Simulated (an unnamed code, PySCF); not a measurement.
B(Cl)(Me)(OSiH3) (CH6BClOSi), SMILES CB(O[SiH3])Cl. Atoms are numbered in the order given.

```xyz
11

B     -0.0085     0.5560     0.4511
Cl     0.9914     2.0326     0.3247
C     -1.0247     0.4418     1.6392
H     -1.6060    -0.4921     1.6461
H     -1.7268     1.2920     1.6168
H     -0.4892     0.5282     2.5997
O      0.1879    -0.3747    -0.5051
Si    -0.3537    -1.8880    -0.9752
H     -1.4430    -2.3679    -0.0750
H      0.7994    -2.8254    -0.9182
H     -0.8612    -1.7771    -2.3684
```
Charge 0, spin multiplicity 1.

The structure is a stationary point at r2SCAN-D4/def2-SVP. The structure was generated by enumeration, and PubChem lists no compound with its InChIKey, so it may never have been made. One conformer was computed; it need not be the lowest.

Two levels are set side by side: PBE-D3(BJ)/def2-SVP (unnamed code) and r2SCAN-D4/def2-SVP (unnamed code). Each level has its own optimised geometry; the coordinates shown are those of the second. Frequencies come from the Hessian of PySCF at each geometry. Differences are taken from unrounded values.

```json
[
 {"quantity": "mean bond length (Å)", "r2SCAN-D4": "1.415", "PBE-D3(BJ)": "1.424", "PBE-D3(BJ) minus r2SCAN-D4": "0.009"},
 {"quantity": "bond B1–Cl2 (Å)", "r2SCAN-D4": "1.788", "PBE-D3(BJ)": "1.790", "PBE-D3(BJ) minus r2SCAN-D4": "0.002"},
 {"quantity": "bond B1–C3 (Å)", "r2SCAN-D4": "1.568", "PBE-D3(BJ)": "1.574", "PBE-D3(BJ) minus r2SCAN-D4": "0.007"},
 {"quantity": "bond B1–O7 (Å)", "r2SCAN-D4": "1.349", "PBE-D3(BJ)": "1.357", "PBE-D3(BJ) minus r2SCAN-D4": "0.008"},
 {"quantity": "bond O7–Si8 (Å)", "r2SCAN-D4": "1.675", "PBE-D3(BJ)": "1.690", "PBE-D3(BJ) minus r2SCAN-D4": "0.015"},
 {"quantity": "bond C3–H4 (Å)", "r2SCAN-D4": "1.100", "PBE-D3(BJ)": "1.107", "PBE-D3(BJ) minus r2SCAN-D4": "0.007"},
 {"quantity": "bond C3–H5 (Å)", "r2SCAN-D4": "1.103", "PBE-D3(BJ)": "1.110", "PBE-D3(BJ) minus r2SCAN-D4": "0.007"},
 {"quantity": "bond C3–H6 (Å)", "r2SCAN-D4": "1.103", "PBE-D3(BJ)": "1.110", "PBE-D3(BJ) minus r2SCAN-D4": "0.007"},
 {"quantity": "bond Si8–H9 (Å)", "r2SCAN-D4": "1.492", "PBE-D3(BJ)": "1.504", "PBE-D3(BJ) minus r2SCAN-D4": "0.012"},
 {"quantity": "bond Si8–H10 (Å)", "r2SCAN-D4": "1.487", "PBE-D3(BJ)": "1.499", "PBE-D3(BJ) minus r2SCAN-D4": "0.012"},
 {"quantity": "bond Si8–H11 (Å)", "r2SCAN-D4": "1.487", "PBE-D3(BJ)": "1.499", "PBE-D3(BJ) minus r2SCAN-D4": "0.012"},
 {"quantity": "highest harmonic wavenumber (cm⁻¹)", "r2SCAN-D4": "3148", "PBE-D3(BJ)": "3079", "PBE-D3(BJ) minus r2SCAN-D4": "-69"},
 {"quantity": "mean harmonic wavenumber (cm⁻¹)", "r2SCAN-D4": "1167", "PBE-D3(BJ)": "1136", "PBE-D3(BJ) minus r2SCAN-D4": "-31"},
 {"quantity": "zero-point energy (kcal/mol)", "r2SCAN-D4": "45.05", "PBE-D3(BJ)": "43.85", "PBE-D3(BJ) minus r2SCAN-D4": "-1.20"}
]
```
